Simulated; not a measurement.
Species: Fl. Configuration: [Rn] 5f14 6d10 7p4 (a chosen configuration; the ground configuration is not known). All-electron calculation, non-relativistic Kohn-Sham, Wu-Cohen GGA, spin-polarised, spherical densities, point nucleus; open shells are filled with parallel spins first (spin-orbit coupling, left out, can overturn this in heavy ions); relativity is left out, which matters for an element this heavy. Program: a radial shooting solver on a logarithmic mesh with Libxc functionals.

Local quantities along the radius. ELF = 1/(1 + alpha^2) is the electron localisation function; alpha = (tau - tau_W)/tau_unif compares the Pauli kinetic energy density with that of the uniform gas (summed over spins); s = |grad rho|/(2 (3 pi^2)^(1/3) rho^(4/3)) is the reduced gradient.

r (bohr),ELF,alpha,s
0.0006063,0.999,0.02538,0.3765
0.0007172,0.999,0.02625,0.3796
0.0008416,0.999,0.02727,0.3832
0.0009876,0.999,0.02852,0.3874
0.001159,0.999,0.03006,0.3924
0.00136,0.999,0.03198,0.3983
0.001609,0.999,0.03452,0.4057
0.001888,0.999,0.03762,0.4141
0.002216,0.998,0.04162,0.4242
0.0026,0.998,0.04686,0.4361
0.003051,0.997,0.05387,0.4504
0.003609,0.996,0.06401,0.4684
0.004236,0.994,0.07764,0.4889
0.004971,0.991,0.09728,0.5132
0.005833,0.984,0.1265,0.5417
0.0069,0.971,0.1740,0.5761
0.008097,0.943,0.2462,0.6116
0.009502,0.884,0.3621,0.6458
0.01115,0.770,0.5460,0.6694
0.01309,0.600,0.8165,0.6651
0.01548,0.428,1.156,0.6068
0.01817,0.345,1.379,0.4942
0.02132,0.359,1.335,0.3646
0.02502,0.461,1.081,0.2791
0.02936,0.595,0.8246,0.2629
0.03473,0.686,0.6770,0.3007
0.04075,0.687,0.6746,0.3582
0.04782,0.600,0.8157,0.4032
0.05612,0.466,1.071,0.3939
0.06586,0.397,1.233,0.3119
0.07791,0.464,1.074,0.2263
0.09143,0.594,0.8263,0.2291
0.1073,0.650,0.7342,0.2985
0.1259,0.563,0.8805,0.3688
0.1478,0.404,1.215,0.3450
0.1748,0.401,1.223,0.2154
0.2051,0.578,0.8549,0.1905
0.2407,0.701,0.6530,0.2993
0.2825,0.636,0.7568,0.4646
0.3315,0.350,1.363,0.5309
0.3921,0.272,1.637,0.2554
0.4601,0.558,0.8908,0.1482
0.54,0.715,0.6311,0.2797
0.6337,0.641,0.7492,0.4507
0.7436,0.425,1.164,0.5509
0.8797,0.332,1.419,0.4558
1.032,0.501,0.9979,0.3652
1.211,0.677,0.6910,0.4386
1.422,0.676,0.6917,0.6028
1.682,0.513,0.9748,0.8112
1.973,0.294,1.548,0.9646
2.316,0.193,2.047,0.9387
2.718,0.251,1.727,0.7937
3.189,0.441,1.125,0.7875
3.773,0.595,0.8252,0.9915
4.427,0.593,0.8291,1.388
5.195,0.457,1.089,2.059
6.097,0.245,1.755,3.099
7.155,0.084,3.299,4.901
8.464,0.017,7.669,8.759
9.932,0.002,20.94,16.73
11.66,0.000,70.59,35.24

On this mesh the ELF has minima near r = 0.018, 0.066, 0.17, 0.39, 0.88, 2.3 bohr, which separate the shells, and maxima near 0.041 (0.69), 0.11 (0.65), 0.24 (0.70), 0.54 (0.72), 1.2 (0.68), 3.8 (0.59).

Self-consistent cycle (total energy in hartree, residual of the potential): 1: -42693.24541, 7e+00; 2: -42694.85336, 4e+00; 3: -42695.29639, 9e-01; 4: -42695.30110, 9e-02; 5: -42695.30189, 6e-03; 6: -42695.30190, 9e-04; 7: -42695.30190, 2e-04; 8: -42695.30190, 3e-05; 9: -42695.30190, 1e-06; 10: -42695.30190, 5e-07; 11: -42695.30190, 8e-08; 12: -42695.30190, 4e-08; 13: -42695.30190, 2e-08.

Run time: the calculation behind this took 0.24 s of wall time on one thread (processor not recorded).
